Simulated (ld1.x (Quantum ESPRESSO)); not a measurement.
# Scattering properties, PAW potential for copper (Cu)

Cu, PAW, made with ld1.x (Quantum ESPRESSO) 7.5 (PBEsol, scalar-relativistic). Core [Ar], reference 3d10 4s0.75 4p0.25. Waves: 4s (bound): rcut 1.95, rcutus 2.55 bohr; 4s channel at 2 Ry: rcut 1.95, rcutus 2.55 bohr; 4p (bound): rcut 3.45, rcutus 4.20 bohr; 4p channel at 1.15 Ry: rcut 3.45, rcutus 4.20 bohr; 3d (bound): rcut 0.65, rcutus 0.70 bohr; 3d channel at 0.2 Ry: rcut 0.65, rcutus 0.70 bohr. Local part: all-electron potential smoothed inside 4.05 bohr (lloc = -1). Core correction: Bessel-smoothed model core, default radius (core density twice the valence density). Augmentation charge: BESSEL, radius 0.70 bohr.

The phase is arctan(r·u′/u) with u = r·R(r), unwrapped; energies in Ry, scanned from -2 to 5 Ry. A pole is an energy at which the radial function vanishes at the test radius. The pseudo phase is shifted by a multiple of π to meet the all-electron one at the reference energy, and phase errors are pseudo minus all-electron; the curves can meet again beyond the range given. Levels narrower than the energy grid can be missing from the lists of poles.

| channel | radius (bohr) | reference energy (Ry) | poles, all-electron | poles, pseudo | unbroken range about the reference energy with phases within 0.05 rad | phase error 1 Ry above the reference energy (rad) |
| --- | --- | --- | --- | --- | --- | --- |
| s | 4.54 | -0.37 | -0.24, 1.78 | -0.24, 1.78 | below 3.3 | -0.001 |
| p | 4.54 | -0.07 | 0.28, 2.35 | 0.27, 2.10 | below 2.2 | -0.008 |
| d | 4.54 | -0.42 | -0.40, 1.14, 3.46 | -0.40, 1.14, 3.63 | below 1.9 | +0.001 |

Phases in the d channel:

```tsv
E (Ry)	all-electron	pseudo
-2.00	1.419	1.419
-1.52	1.399	1.399
-1.04	1.366	1.366
-0.56	1.297	1.297
-0.08	-1.965	-1.965
0.40	-3.170	-3.170
0.88	-4.586	-4.584
1.36	-4.790	-4.786
1.84	-5.044	-5.015
2.32	-7.259	-7.052
2.80	-7.729	-7.698
3.28	-7.830	-7.809
3.76	-7.893	-7.868
4.24	-7.969	-7.922
4.72	-8.193	-8.007
```

Timing: the calculation behind this took 2 s of wall time on one thread (processor not recorded).
